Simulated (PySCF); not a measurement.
NICS in isomers of C8H11P.

Probes without a nucleus sit at each ring's centroid and 1 Å off its mean plane on both sides; NICS is minus the shielding there, NICSzz its component along the normal. Level: GIAO PBE0/pcSseg-1 (PySCF, non-relativistic, gas phase) on the PBE0-D3(BJ)/def2-SVP geometries, one conformer each. Atom numbers follow the mapped SMILES.

Question: Order these rings by mean NICS(1)zz, lowest (most negative) first (ppm).
A. ring P3–C4–C5–C6–C8–C9 in `[CH2:1]=[CH:2][P:3]1[CH:4]=[CH:5][CH:6]([CH3:7])[CH:8]=[CH:9]1`
B. ring C4–C5–C6–C7–C8–P9 in `[CH3:1][CH:2]([CH3:3])[c:4]1[cH:5][cH:6][cH:7][cH:8][p:9]1`
C. ring C3–C4–P5–C6–C8 in `[CH2:1]=[CH:2][c:3]1[cH:4][pH:5][c:6]([CH3:7])[c:8]1[CH3:9]`
D. ring P4–C5–C6–C7–C8 in `[CH:1]#[C:2][CH2:3][P:4]1[CH2:5][CH2:6][CH:7]=[C:8]1[CH3:9]`

Answer: B (-25.8), C (-10.8), D (-3.3), A (2.0).

| SMILES | ring | NICS(0) | NICS(1) | NICS(1)zz | HOMA | rms pucker (Å) | ring atoms with four or more neighbours |
| --- | --- | --- | --- | --- | --- | --- | --- |
| CC(C)c1ccccp1 | 6-membered ring with P; formal bonds all aromatic | -7.4 | -10.5 | -25.8 | 0.90 | 0.00 | 0 |
| C=Cc1c[pH]c(C)c1C | 5-membered ring with P; bonds drawn aromatic by RDKit's count | -4.7 | -6.1 | -10.8 | 0.06 | 0.05 | 0 |
| C#CCP1CCC=C1C | 5-membered ring with P; formal bonds 1 double, 4 single | -2.7 | -3.3 | -3.3 | – | 0.10 | 2 |
| C=CP1C=CC(C)C=C1 | 6-membered ring with P; formal bonds 2 double, 4 single | 0.5 | -1.3 | 2.0 | – | 0.11 | 1 |

NICS(0) gives the same order. The isotropic NICS(1) gives the same order. HOMA uses Krygowski's 1993 parameters; it is left out where a ring has a four-coordinate atom, a triple bond, no multiple bond or a kind of bond without parameters. NICS(1) and NICS(1)zz are means over the two faces.

Run times: 4 timed runs behind this (PBE0/pcSseg-1 NMR shielding; inputs of 20 atoms) needed 39 to 72 s of wall time each, on one thread of Arm Neoverse V1 or Arm Neoverse V2 (where recorded). Some hosts were shared, so the times are rough.
